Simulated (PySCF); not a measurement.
**How methods differ on the ionisation energy of Es(61+)**

Es(61+) [Kr] 4d2 (3F) → Es(62+) [Kr] 4d1 (2D), as a difference of total energies. Calculation: PySCF 2.14, in an uncontracted even-tempered set (18 s from 9.8 bohr⁻², ratio 2.5; 14 p from 13 bohr⁻², ratio 2.5; 8 d from 13 bohr⁻², ratio 2.5; 4 f from 52 bohr⁻², ratio 2.7; 3 g from 77 bohr⁻², ratio 2.7); the spin-free X2C one-electron Hamiltonian (Gaussian nucleus). The calculations carry no spin-orbit coupling.

```
method  ionisation energy (eV)
   UHF                  3990.4
  BP86                  3992.6
  PW91                  3992.6
```

Spin-orbit coupling is strong in these open shells (close to jj coupling). The scalar numbers leave it out and a first-order estimate fails, so it can dominate the gap to the real levels.

Breit and QED terms and the two-electron picture change are absent.

For comparison: 4038 ± 12 eV (theoretical estimate listed by NIST; NIST Atomic Spectra Database, ionization energies).
